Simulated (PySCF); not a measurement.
Spin-rotation constants: SMILES [P@]1(C)(=N)C[C@H]1[SiH3], C$_{3}$H$_{10}$NPSi

Geometry:
| atom | x (Å) | y (Å) | z (Å) |
| --- | --- | --- | --- |
| C1 | -1.525 | 0.128 | 1.125 |
| P2 | -0.941 | 0.225 | -0.622 |
| N3 | -1.845 | -0.123 | -1.846 |
| C4 | 0.542 | 1.283 | -0.675 |
| C5 | 0.785 | -0.260 | -0.753 |
| Si6 | 1.796 | -1.097 | 0.596 |
| H7 | -1.939 | -0.868 | 1.282 |
| H8 | -2.318 | 0.863 | 1.267 |
| H9 | -0.717 | 0.314 | 1.824 |
| H10 | -2.697 | 0.419 | -1.904 |
| H11 | 0.912 | 1.781 | 0.211 |
| H12 | 0.737 | 1.836 | -1.586 |
| H13 | 1.010 | -0.597 | -1.760 |
| H14 | 3.195 | -1.105 | 0.166 |
| H15 | 1.696 | -0.335 | 1.846 |
| H16 | 1.302 | -2.455 | 0.818 |

The calculation used PySCF 2.14.0, GIAO PBE0/pcSseg-1 magnetisability, rotational g tensor and spin-rotation constants, non-relativistic, gas phase. Geometry: GFN2-xTB.

Question: Give the nuclear spin-rotation constants along the inertial axes (H = +C I·J) beside the isotropic shieldings.

Answer: Rotational constants 3.8118, 1.5150, 1.3581 GHz. A star marks the isotopologue with that one atom substituted, in its own axes.
| atom | isotope | Caa (kHz) | Cbb (kHz) | Ccc (kHz) | mean (kHz) | σ (ppm) |
| --- | --- | --- | --- | --- | --- | --- |
| P2 | 31P | 4.718 | 1.828 | 2.098 | 2.881 | 421.1 |
| N3 | 14N | 0.316 | -0.006 | 0.060 | 0.123 | 234.2 |
| H7 | 1H | -0.452 | -0.104 | -0.012 | -0.190 | 29.8 |
| H8 | 1H | -0.100 | -0.135 | -0.114 | -0.117 | 29.9 |
| H9 | 1H | -0.099 | -0.157 | -0.123 | -0.127 | 31.0 |
| H10 | 1H | 0.092 | -0.197 | -0.165 | -0.090 | 31.2 |
| H11 | 1H | -0.351 | -0.139 | -0.047 | -0.179 | 31.2 |
| H12 | 1H | -0.401 | 0.012 | -0.136 | -0.175 | 30.1 |
| H13 | 1H | -0.398 | -0.025 | -0.123 | -0.182 | 30.7 |
| H14 | 1H | -0.084 | -0.044 | -0.123 | -0.084 | 27.4 |
| H15 | 1H | -0.355 | -0.053 | -0.041 | -0.150 | 28.3 |
| H16 | 1H | -0.358 | -0.100 | 0.025 | -0.145 | 27.4 |
| C1 | 13C* | 0.556 | 0.191 | 0.214 | 0.320 | 166.9 |
| C4 | 13C* | 0.479 | 0.204 | 0.249 | 0.311 | 164.3 |
| C5 | 13C* | 0.528 | 0.126 | 0.169 | 0.274 | 186.2 |
| Si6 | 29Si* | -2.002 | -0.859 | -0.761 | -1.207 | 414.8 |

For the geometry as given, no vibrational averaging.

Question: How do the rotational constants and the g tensor change when H7, H8, H9, H10, H11, H12, H13, H14, H15, H16 are replaced by deuterium?

Answer: Constants 2.9935, 1.3218, 1.1708 GHz; g -0.0204, -0.0096, -0.0081, against -0.0249, -0.0111, -0.0094 before.

The PySCF run behind this (16 atoms in its input) needed 44 s (wall time) on one thread of Arm Neoverse N1, with a peak memory of 0.75 GiB. The host was shared with other jobs.
